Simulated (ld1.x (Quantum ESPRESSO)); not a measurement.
# thulium (Tm): TM pseudisation with PW91, scalar-relativistic reference atom.

Tm (Z = 69), norm-conserving Troullier–Martins (Kleinman–Bylander form), made with ld1.x (Quantum ESPRESSO) 7.5 (PW91, scalar-relativistic). Core [Kr] 4d10 4f13, reference 5s2 5p6 5d0 6s1.75 6p0 (charge +0.25). Waves: 5p (bound): rc 1.40 bohr; 5d (bound, empty): rc 2.65 bohr; 5s (bound): rc 0.50 bohr. Local part: the s channel. Core correction: none.

Occupied shells without a wave of their own: 6s. They enter only through the test configuration that unscreens the potential.

Q: Does the generator finish with these settings?

A: No. ld1.x (Quantum ESPRESSO) 7.5 stopped with "run_pseudo: Errors in PS-KS equation": the pseudo-atom solver did not find the valence states with the expected number of nodes, which is the usual sign of a ghost state. The 5s radius of 0.50 bohr lies inside the outermost node of the all-electron wave at 0.59 bohr. Before that it printed "Warning: n=1, l=0 expected 0 nodes, found 1".

The run behind this lasted 0.51 s of wall time on one thread (processor not recorded).
